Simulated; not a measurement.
# Which method gave which barrier?

Saddle point of C₂H₉ClSi, singlet (C₂H₇ClSi (C[SiH](C)Cl) + H₂ → C₂H₈Si (C[SiH2]C) + HCl; bonds formed: Si1–H7, Cl2–H6; bonds broken: Si1–Cl2, H6–H7), PBE0-D4/def2-TZVP structure:

```tsv
atom	x (Å)	y (Å)	z (Å)
Si1	0.1849	0.0700	-0.4705
Cl2	1.5498	2.2151	-0.7972
C3	-1.1165	1.0908	0.3635
C4	-0.0115	-1.7160	0.0762
H5	0.3009	0.0086	-1.9409
H6	1.7769	0.7442	0.1392
H7	1.6427	-0.0502	0.4842
H8	-0.7337	1.4782	1.3106
H9	-2.0005	0.4816	0.5705
H10	-1.3820	1.9470	-0.2558
H11	-0.0923	-1.8180	1.1614
H12	-0.9322	-2.1087	-0.3704
H13	0.8134	-2.3425	-0.2710
```

Basis: def2-TZVPP, with def2-QZVPP for the basis limit; cores frozen in the correlated methods. Extrapolation: Hartree–Fock as exp(−7.88 √X), correlation as X^−2.97. Four methods, as single points on the PBE0-D4 structures, gave these electronic barriers from the start structure: 41.18, 51.77, 57.55, 67.84 kcal/mol.

Q: The methods were, in alphabetical order, HF, MP2, PBE0-D4, SPW92. Which gave which? (A judgement: the text doesn't fix the answer.)

A: The calculation gives: SPW92 41.18; PBE0-D4 51.77; MP2 57.55; HF 67.84 kcal/mol. For comparison, CCSD(T) at an estimated basis limit (MP2 extrapolated from triple and quadruple zeta, plus CCSD(T) − MP2 in triple zeta) gives 56.32 kcal/mol.

No T1 diagnostic of these runs exceeds 0.011.

For scale, one of the runs: CCSD(T)/def2-TZVPP, 272 basis functions, launched by `dft run in.yaml --threads 8 --pin off --events-out ev --progress --plain --max-ram 19148MiB`. The run took 68 s on 8 CPU threads of an AMD EPYC 7R43 (shared host), with 6.9 GiB of host memory at its peak.
